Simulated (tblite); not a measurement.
Run record: molecular-dynamics run, `Fc1nccn1[SiH2]Cl`.

Computed with GFN2-xTB (tblite), gas phase: Langevin dynamics at 300 K from the optimised GFN2-xTB geometry, time step 0.5 fs, friction 0.01 fs⁻¹, 2000 steps. The input is one job of a driver script: a line of settings, then coordinates in Å. «temperature» is in K, «steps» counts time steps and «every» is the stride of the printed frames; «frames» go on to single points.

Command:
```bash
OMP_NUM_THREADS=1 python probes_run.py task.json out
```

Input:
```
{"job": {"kind": "md", "xc": "GFN2-xTB", "basis": "xTB", "temperature": 300, "steps": 2000, "every": 50, "frames": 5}, "charge": 0, "multiplicity": 1}
F     -0.180360     1.937416    -1.350682
C     -0.712083     0.958670    -0.633859
N     -1.967707     0.778283    -0.420756
C     -2.014282    -0.345556     0.364258
C     -0.759667    -0.805526     0.595450
N      0.112917     0.045764    -0.056511
Si     1.868645     0.065389    -0.158261
Cl     2.499077    -1.497048     0.912178
H     -2.956151    -0.728901     0.698276
H     -0.399035    -1.644015     1.152523
H      2.206673    -0.086513    -1.566416
H      2.303171     1.321352     0.437774
```

Question: What does the run print? One trajectory will do; the random numbers aren't given.

Answer: 
```
t/fs     T/K      E/eV
    0.0   261.5   -691.35570
   25.0   233.1   -691.14229
   50.0   172.2   -690.90256
   75.0   271.4   -691.05042
  100.0   246.2   -691.07052
  125.0   212.0   -691.04659
  150.0   172.0   -691.04983
  175.0   183.4   -691.11330
  200.0   208.3   -691.14411
  225.0   267.6   -691.11906
  250.0   216.1   -691.10971
  275.0   225.3   -690.94959
  300.0   331.0   -691.04325
  325.0   325.5   -690.84060
  350.0   429.3   -691.02459
  375.0   364.7   -691.06385
  400.0   273.3   -690.96228
  425.0   232.5   -691.04957
  450.0   273.0   -691.06722
  475.0   216.7   -691.02801
  500.0   192.3   -691.07112
  525.0   223.8   -691.10938
  550.0   123.1   -691.02279
  575.0   133.3   -690.92006
  600.0   248.9   -691.00547
  625.0   222.9   -690.93512
  650.0   298.9   -691.03934
  675.0   207.6   -690.91787
  700.0   190.3   -690.88251
  725.0   317.5   -690.93962
  750.0   263.1   -691.02870
  775.0   230.7   -690.99264
  800.0   233.0   -690.94389
  825.0   343.1   -691.10466
  850.0   250.3   -690.93981
  875.0   243.1   -690.94179
  900.0   245.7   -690.92277
  925.0   264.9   -690.91423
  950.0   288.2   -691.02543
  975.0   193.6   -690.68133
 1000.0   252.2   -690.77626
```

E is the potential energy; T comes from the kinetic energy over all 3N coordinates.

Question: Sum up the printed frames.

Answer: 41 frames over 1000 fs. T runs from 123 K (550 fs) to 429 K (350 fs), with a mean of 246 K over all frames and 236 K from 500 fs on. E starts at -691.356 eV, peaks 0.674 eV above that at 975 fs, and averages 0.398 eV above it from 500 fs on.

Question: Give the last frame.

Answer: 0.69 Å rms from the start after alignment:
```
atom  x, y, z in Å  |  force x, y, z in eV/Å
F1     -0.878    1.909   -0.214    0.260   0.765  -0.477
C2     -1.380    0.857    0.376    1.757   0.429  -0.415
N3     -2.229    0.900    1.310   -1.214   0.436  -0.085
C4     -2.461   -0.406    1.620    0.532  -0.040   1.200
C5     -1.560   -1.161    0.946    0.031  -0.922   0.044
N6     -0.803   -0.358    0.128   -0.831   0.186   0.034
Si7     0.464   -0.848   -0.979    1.319   1.056  -0.130
Cl8     2.278   -1.631   -0.474   -0.328   0.028   0.488
H9     -3.051   -0.536    2.514   -0.126  -0.580  -0.511
H10    -1.355   -2.194    0.846   -0.236  -0.671   0.397
H11     0.044   -1.888   -1.842   -0.762  -0.531  -0.519
H12     0.935    0.442   -1.505   -0.403  -0.155  -0.025
```

The run took about 40 s of CPU time (one thread, shared machine).
